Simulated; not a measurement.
Sm4+, 58 electrons, occupied as [Kr] 4d10 4f4 5s2 5p5.5 6s0.5 (fractional occupations, a model configuration). All-electron calculation, Dirac Kohn-Sham, PBE, spin-unpolarised, spherical densities, point nucleus; open shells are shared between the two j in proportion to 2j + 1. Program: a radial shooting solver on a logarithmic mesh with Libxc functionals.

Radial electron density D(r) = 4 pi r^2 rho(r):

r (bohr)  D(r) (e/bohr)
0.00126           5.374
0.001694          8.631
0.002278          13.61
0.003062          20.92
0.004117          31.12
0.005535          44.25
0.007442          59.32
0.01001           73.57
0.01345           82.76
0.01809           83.37
0.02432           77.24
0.03269           74.40
0.04395           85.54
0.05909           104.3
0.07945           106.1
0.1068            87.42
0.1436            83.27
0.1931            95.48
0.2596            74.54
0.349             40.62
0.4655            41.95
0.6259            40.82
0.8415            21.78
1.131             11.85
1.521             7.452
2.045             2.732
2.749            0.6324
3.696            0.1527
4.97            0.01969
6.682         0.0005998

D(r) has 4 maxima, at r = 0.0159, 0.0699, 0.196, 0.538 bohr, and minima at 0.0307, 0.128, 0.390 bohr, inside which lie 2.02, 11.14, 29.21 electrons.

The calculation behind this took 0.22 s (wall time) on one thread (processor not recorded).
